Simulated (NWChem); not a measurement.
System: CH$_{4}$BF$_{3}$O; SMILES of its parts CO.FB(F)F

The following NWChem deck was run.

```
start job
memory heap 200 mb stack 900 mb global 1100 mb
geometry units angstroms
  B      0.167227     0.460036    -0.211787
  F      1.337209     0.581262    -0.847070
  F      0.019928     1.148820     0.918993
  F     -0.911389     0.435361    -1.015654
  C     -0.923781    -1.656316     0.994219
  O      0.254837    -1.199160     0.326192
  H     -1.806377    -1.542128     0.363174
  H     -1.034505    -1.037082     1.882112
  H     -0.788069    -2.699036     1.280273
  H      0.396267    -1.700377    -0.490780
end
basis spherical
  * library def2-svp
end
dft
  xc pbe0
  iterations 150
end
driver
  maxiter 120
end
task dft optimize
task dft freq
```

The level has its own optimisation; frequencies are unscaled.

### Question
What results follow from this input? (PBE0/def2-SVP.) Quantities: r B–O (Å); r C–O (Å); r C–H (Å); r H–O (Å); highest harmonic frequency (cm⁻¹); lowest (cm⁻¹); zero-point energy (kcal/mol); dipole (D).

### Answer
r B–O (Å): 1.698
r C–O (Å): 1.427
r C–H (Å): 1.098
r H–O (Å): 0.967
highest harmonic frequency (cm⁻¹): 3844
lowest (cm⁻¹): 48
zero-point energy (kcal/mol): 42.3
dipole (D): 5.37
